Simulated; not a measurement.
Charge is removed step by step from the 6s level of neutral californium, starting from [Rn] 5f10 7s2. All-electron calculation, scalar-relativistic Kohn-Sham, PBE, spin-unpolarised, spherical densities, finite nucleus; Fermi nuclear charge, rms radius 5.84 fm (estimated from 0.836 A^(1/3) + 0.57 fm). Program: a radial shooting solver on a logarithmic mesh with Libxc functionals.

| removed (e) | E - E(0) (eV) | eigenvalue (eV) | E minus straight line (eV) |
|---|---|---|---|
| 0 | 0.000 | -56.087 | 0.000 |
| 0.1 | 5.654 | -57.156 | -0.513 |
| 0.2 | 11.416 | -58.250 | -0.917 |
| 0.3 | 17.288 | -59.368 | -1.210 |
| 0.4 | 23.274 | -60.507 | -1.391 |
| 0.5 | 29.374 | -61.666 | -1.457 |
| 0.6 | 35.591 | -62.844 | -1.406 |
| 0.7 | 41.927 | -64.038 | -1.237 |
| 0.8 | 48.383 | -65.249 | -0.947 |
| 0.9 | 54.961 | -66.476 | -0.535 |
| 1 | 61.663 | -67.716 | 0.000 |

Removing the whole electron costs 61.663 eV by Delta-SCF, against 56.087 eV from minus the eigenvalue at the starting occupation. Slater's transition state (half an electron removed) gives 61.666 eV. Integrating minus the eigenvalue over the occupation (Janak's theorem) gives 61.744 eV. In this scalar-relativistic scheme the density is built from large components alone, so the theorem holds only approximately. The mean slope of the eigenvalue, de/dn, is 11.6 eV per electron.

Timing: 11 timed runs behind this took 0.25 s of wall time each, on one thread (processor not recorded).
